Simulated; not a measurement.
Tc V, 39 electrons, occupied as [Kr] 4d3. Calculated with a radial shooting solver on a logarithmic mesh with Libxc functionals: Dirac Kohn-Sham, OLYP, spin-unpolarised, spherical densities, finite nucleus; open shells fill j = l - 1/2 first; Fermi nuclear charge, rms radius 4.4112 fm.

X-ray form factor f0, the Fourier transform of the density (f0(0) = 39):

sin(theta)/lambda (1/angstrom)  f0 (electrons)
0.05                                    38.597
0.1                                     37.453
0.15                                    35.733
0.2                                     33.657
0.25                                    31.441
0.3                                     29.256
0.4                                     25.380
0.5                                     22.352
0.6                                     20.025
0.8                                     16.465
1                                       13.472
1.25                                    10.371
1.5                                      8.181
2                                        5.960

The run behind this needed 0.14 s on one thread (processor not recorded).
